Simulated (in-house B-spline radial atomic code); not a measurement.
Ionisation energies along the 38-electron series, configuration [Kr] 4d2, as differences of self-consistent energies. Dirac energy differences include first-order Breit, QED and recoil terms. NIST's values go from ground level to ground level; the uncertainty of those that are theory runs from under 0.1 % in few-electron ions to several per cent in heavy many-electron ones. Computed with a B-spline radial code for spherical atoms: Dirac-Hartree-Fock, average of the configuration, finite nuclei.

```json
{"ion": "Hf34+", "configuration after": "[Kr] 4d1", "ionisation energy (eV)": "1404.8", "IE/(q+1)² (eV)": "1.1468", "Breit and QED recoil part (eV)": "-0.5903", "tabulated value (eV)": "1417", "computed minus tabulated (eV)": "-12"}
{"ion": "Ta35+", "configuration after": "[Kr] 4d1", "ionisation energy (eV)": "1477.3", "IE/(q+1)² (eV)": "1.1399", "Breit and QED recoil part (eV)": "-0.64016", "tabulated value (eV)": "1490", "computed minus tabulated (eV)": "-13"}
{"ion": "W36+", "configuration after": "[Kr] 4d1", "ionisation energy (eV)": "1551.4", "IE/(q+1)² (eV)": "1.1333", "Breit and QED recoil part (eV)": "-0.69255", "tabulated value (eV)": "1569.1", "computed minus tabulated (eV)": "-18"}
{"ion": "Re37+", "configuration after": "[Kr] 4d1", "ionisation energy (eV)": "1627.4", "IE/(q+1)² (eV)": "1.127", "Breit and QED recoil part (eV)": "-0.74754", "tabulated value (eV)": "1641", "computed minus tabulated (eV)": "-14"}
{"ion": "Os38+", "configuration after": "[Kr] 4d1", "ionisation energy (eV)": "1705.0", "IE/(q+1)² (eV)": "1.121", "Breit and QED recoil part (eV)": "-0.80519", "tabulated value (eV)": "1720", "computed minus tabulated (eV)": "-15"}
{"ion": "Ir39+", "configuration after": "[Kr] 4d1", "ionisation energy (eV)": "1784.5", "IE/(q+1)² (eV)": "1.1153", "Breit and QED recoil part (eV)": "-0.86559", "tabulated value (eV)": "1801", "computed minus tabulated (eV)": "-17"}
{"ion": "Pt40+", "configuration after": "[Kr] 4d1", "ionisation energy (eV)": "1865.7", "IE/(q+1)² (eV)": "1.1099", "Breit and QED recoil part (eV)": "-0.92877", "tabulated value (eV)": "1883", "computed minus tabulated (eV)": "-17"}
{"ion": "Au41+", "configuration after": "[Kr] 4d1", "ionisation energy (eV)": "1948.7", "IE/(q+1)² (eV)": "1.1047", "Breit and QED recoil part (eV)": "-0.99481", "tabulated value (eV)": "1967", "computed minus tabulated (eV)": "-18"}
{"ion": "Hg42+", "configuration after": "[Kr] 4d1", "ionisation energy (eV)": "2033.4", "IE/(q+1)² (eV)": "1.0997", "Breit and QED recoil part (eV)": "-1.0638", "tabulated value (eV)": "2052", "computed minus tabulated (eV)": "-19"}
{"ion": "Tl43+", "configuration after": "[Kr] 4d1", "ionisation energy (eV)": "2119.9", "IE/(q+1)² (eV)": "1.095", "Breit and QED recoil part (eV)": "-1.1357", "tabulated value (eV)": "2140", "computed minus tabulated (eV)": "-20"}
{"ion": "Pb44+", "configuration after": "[Kr] 4d1", "ionisation energy (eV)": "2208.2", "IE/(q+1)² (eV)": "1.0905", "Breit and QED recoil part (eV)": "-1.2106", "tabulated value (eV)": "2230", "computed minus tabulated (eV)": "-22"}
{"ion": "Bi45+", "configuration after": "[Kr] 4d1", "ionisation energy (eV)": "2298.3", "IE/(q+1)² (eV)": "1.0861", "Breit and QED recoil part (eV)": "-1.2887", "tabulated value (eV)": "2321", "computed minus tabulated (eV)": "-23"}
{"ion": "Po46+", "configuration after": "[Kr] 4d1", "ionisation energy (eV)": "2390.1", "IE/(q+1)² (eV)": "1.082", "Breit and QED recoil part (eV)": "-1.37", "tabulated value (eV)": "2414", "computed minus tabulated (eV)": "-24"}
{"ion": "At47+", "configuration after": "[Kr] 4d1", "ionisation energy (eV)": "2483.7", "IE/(q+1)² (eV)": "1.078", "Breit and QED recoil part (eV)": "-1.4545", "tabulated value (eV)": "2510", "computed minus tabulated (eV)": "-26"}
{"ion": "Rn48+", "configuration after": "[Kr] 4d1", "ionisation energy (eV)": "2579.1", "IE/(q+1)² (eV)": "1.0742", "Breit and QED recoil part (eV)": "-1.5422", "tabulated value (eV)": "2606", "computed minus tabulated (eV)": "-27"}
{"ion": "Fr49+", "configuration after": "[Kr] 4d1", "ionisation energy (eV)": "2676.3", "IE/(q+1)² (eV)": "1.0705", "Breit and QED recoil part (eV)": "-1.6334", "tabulated value (eV)": "2706", "computed minus tabulated (eV)": "-30"}
{"ion": "Ra50+", "configuration after": "[Kr] 4d1", "ionisation energy (eV)": "2775.2", "IE/(q+1)² (eV)": "1.067", "Breit and QED recoil part (eV)": "-1.728", "tabulated value (eV)": "2806", "computed minus tabulated (eV)": "-31"}
{"ion": "Ac51+", "configuration after": "[Kr] 4d1", "ionisation energy (eV)": "2876.0", "IE/(q+1)² (eV)": "1.0636", "Breit and QED recoil part (eV)": "-1.826", "tabulated value (eV)": "2908", "computed minus tabulated (eV)": "-32"}
{"ion": "Th52+", "configuration after": "[Kr] 4d1", "ionisation energy (eV)": "2978.5", "IE/(q+1)² (eV)": "1.0603", "Breit and QED recoil part (eV)": "-1.9276", "tabulated value (eV)": "3013", "computed minus tabulated (eV)": "-34"}
{"ion": "Pa53+", "configuration after": "[Kr] 4d1", "ionisation energy (eV)": "3082.8", "IE/(q+1)² (eV)": "1.0572", "Breit and QED recoil part (eV)": "-2.0328", "tabulated value (eV)": "3119", "computed minus tabulated (eV)": "-36"}
{"ion": "U54+", "configuration after": "[Kr] 4d1", "ionisation energy (eV)": "3189.0", "IE/(q+1)² (eV)": "1.0542", "Breit and QED recoil part (eV)": "-2.1418", "tabulated value (eV)": "3228", "computed minus tabulated (eV)": "-39"}
```

Where a p, d or f electron is removed, the computed value is a mean over both j, so part of the spin-orbit splitting enters the gap to the tabulated one, beside averaging over terms, missing correlation and the tabulated value's own uncertainty.

Cost: 42 timed runs behind this needed 0.47 to 1.1 s of wall time each (median 0.72 s), on one thread (processor not recorded).
